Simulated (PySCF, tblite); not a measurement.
Species: C₆H₅BrCl (doublet state).
SMILES with atom numbers: `[Cl:1][C:2]1=[CH:3][C:4]=[C:5]([Br:6])[CH2:7][CH2:8]1` (hydrogens: H9 on C3; H10, H11 on C7; H12, H13 on C8)

Jobs on this species (13 atoms, 93 electrons) with PySCF (density fitting) and tblite. Hardware of each: one thread of an Arm Neoverse V1, on a shared host. The host was shared with other jobs, so the times are rough.

| level and settings | work | basis functions | SCF cycles | wall time |
| --- | --- | --- | --- | --- |
| UKS B3LYP, def2-TZVP with a decontracted core on Br, pcH-1 on C Cl H, non-relativistic, mean-field spin-orbit, GIAO | unrestricted SCF, g, hyperfine, density and orbital grids written | 321 | ? | ? |
| GFN2-xTB | Hessian by finite differences | – | – | – |
| GFN2-xTB | L-BFGS relaxation | – | – | – |

Fill in the missing figures.

- UKS B3LYP, def2-TZVP with a decontracted core on Br, pcH-1 on C Cl H, non-relativistic, mean-field spin-orbit, GIAO; unrestricted SCF, g, hyperfine, density and orbital grids written: 4.9 min, 18 SCF cycles
